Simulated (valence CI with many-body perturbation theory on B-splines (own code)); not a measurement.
**Bk25+: magnetic and hyperfine properties of the levels**

Computed by relativistic CI+MBPT: four valence electrons over a frozen Dirac-Fock core [Xe] 4f14, a basis of 7 s, 7 p, 8 d, 6 f, 4 g, 1 h functions for each j, with the one-electron correlation potential Σ1, the two-electron term Σ2, the three-electron term Σ3, Breit, model QED; selected CI, second order for the rest, scaled by the run's own slope (own B-spline code, finite nucleus).

No measured spectrum was set against this ion. As an estimate, terms of the open shell hold to 2 to 4 % of their energy, and close levels can change places. Excitations out of the core, of the other parity, are not computed and may begin above about 90.3 eV (a cautious bound); beyond it only levels of the ground parity were kept, without lifetimes.

A/g_I is the dipole constant over the nuclear g factor μ/I (μ in nuclear magnetons, uniformly magnetised nucleus), B/Q the quadrupole constant per barn. Both hold the static response of the core; the bare values leave it out. Large factors of s and p1/2 electrons are usually good to 5 to 10 %; those of open d and f shells near neutrality can be off by tens of per cent, and small factors of p3/2, d and f electrons come from cancelling terms and can be off by a factor of two or in sign, in half-filled shells by more. B is blank for J = 1/2, where it vanishes, and for nearly pure S terms. Energies count from the lowest level. Levels with J = 0 are left out.

Levels are named by their leading jj configuration (3d3/2^4 stands for four electrons in 3d with j = 3/2), which in mixed levels can hold well under half, so a name can repeat and another be missing. Letters in brackets count levels of one name in rising energy.

```
                     Level  E (cm⁻¹)      g  A/g_I (MHz)  A/g_I bare  B/Q (MHz/b)  B/Q bare
       (5d3/2^3 5d5/2) J=1    103900  1.499        -4220       -1570         3190      2810
       (5d3/2^3 5d5/2) J=4    129720  1.071         9070        9820         -356      -791
       (5d3/2^3 5d5/2) J=2    132370  1.220         4850        6340        10700      9690
       (5d3/2^3 5d5/2) J=3    139080  1.130         7640        8750         8180      7260
 (5d3/2^2 5d5/2^2) J=2 [a]    227420  1.275          984        2320         6610      6070
 (5d3/2^2 5d5/2^2) J=4 [a]    233100  1.152         6630        7750        -5290     -5100
 (5d3/2^2 5d5/2^2) J=3 [a]    235040  1.179         5080        6190         1600      1420
     (5d3/2^2 5d5/2^2) J=5    245040  1.086         8130        8860         8880      7920
     (5d3/2^2 5d5/2^2) J=1    251690  1.084         9550       10500         1520      1290
     (5d3/2^2 5d5/2^2) J=6    252630  1.077         8720        9460        11100      9900
 (5d3/2^2 5d5/2^2) J=3 [b]    259200  1.075         9350       10200         2350      2120
 (5d3/2^2 5d5/2^2) J=4 [b]    261480  1.035         9690       10200        -2410     -2030
 (5d3/2^2 5d5/2^2) J=2 [b]    263180  1.082         8490        9240         4880      4410
 (5d3/2^2 5d5/2^2) J=2 [c]    287620  0.985        12000       12400        -2030     -1950
 (5d3/2^2 5d5/2^2) J=4 [c]    296080  1.192         5450        6770        17700     16100
 (5d3/2^2 5d5/2^2) J=2 [d]    318710  1.125         7900        8990        -5800     -5130
   (5d3/2 5d5/2^3) J=4 [a]    356540  1.167         5290        6310       -10700     -9810
   (5d3/2 5d5/2^3) J=3 [a]    358130  1.202         3600        4670         1920      1930
   (5d3/2 5d5/2^3) J=1 [a]    367660  0.995         8810        8710         3870      3360
       (5d3/2 5d5/2^3) J=5    371400  1.143         6600        7620        -6890     -6340
       (5d3/2 5d5/2^3) J=6    374080  1.086         8030        8730        14100     13000
   (5d3/2 5d5/2^3) J=2 [a]    385560  1.065         9240        9960         8120      7130
   (5d3/2 5d5/2^3) J=3 [b]    389950  1.091         7990        8740         3100      3110
   (5d3/2 5d5/2^3) J=1 [b]    415710  1.416         -931        1510        -6940     -6170
   (5d3/2 5d5/2^3) J=3 [c]    416700  1.062         8960        9580        13900     12400
   (5d3/2 5d5/2^3) J=4 [b]    420030  1.052         9140        9700        13700     12700
   (5d3/2 5d5/2^3) J=2 [b]    425580  1.123         7360        8320       -18300    -16500
             (5d5/2^4) J=4    498490  1.167         5230        6240       -11900    -10600
             (5d5/2^4) J=2    516630  1.109         6000        6560         8250      7370
          (5d3/2^3 6s) J=1   1320000  0.358      -139000     -132000        -6260     -5780
          (5d3/2^3 6s) J=2   1326400  1.074       172000      163000       -12800    -11800
(5d3/2^2 5d5/2 6s) J=3 [a]   1428100  1.229       103000       98200        -5950     -5630
(5d3/2^2 5d5/2 6s) J=2 [a]   1430300  1.091       -30300      -27400          128     -25.6
(5d3/2^2 5d5/2 6s) J=1 [a]   1441000  1.561         -105        2150         2910      2560
(5d3/2^2 5d5/2 6s) J=2 [b]   1443800  1.196       101000       96400        -8240     -7510
```

Run time: the run behind this took 3.9 min on one thread of Intel Xeon at 2.3 GHz. The host was shared, so the time is rough.
